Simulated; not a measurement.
The gradient vanishes at this geometry of CH4B2.

```xyz
7

B      0.4338     0.0089     0.0716
C     -1.0814     0.1116     0.0540
B      1.9590    -0.1419     0.0073
H     -1.3449    -0.4132    -0.8925
H     -1.6084    -0.4351     0.8511
H     -1.4924     1.1278    -0.0483
H      3.1343    -0.2582    -0.0431
```
Charge 0, spin multiplicity 1.

**Question.** A frequency calculation with PBE-D3(BJ)/def2-TZVP, restricted follows. What does it show?

**Answer.** Minimum. Modes (cm⁻¹): 187, 249, 424, 588, 764, 773, 811, 1235, 1268, 1400, 1472, 2756, 2897, 2983, 3021. The finite-difference Hessian keeps the D3 coordination weights fixed. Another start of this set ends 68.2 kcal/mol lower at this level (bonds 1 B–B, 2 B–C, 4 B–H, 1 C–H; C2v).
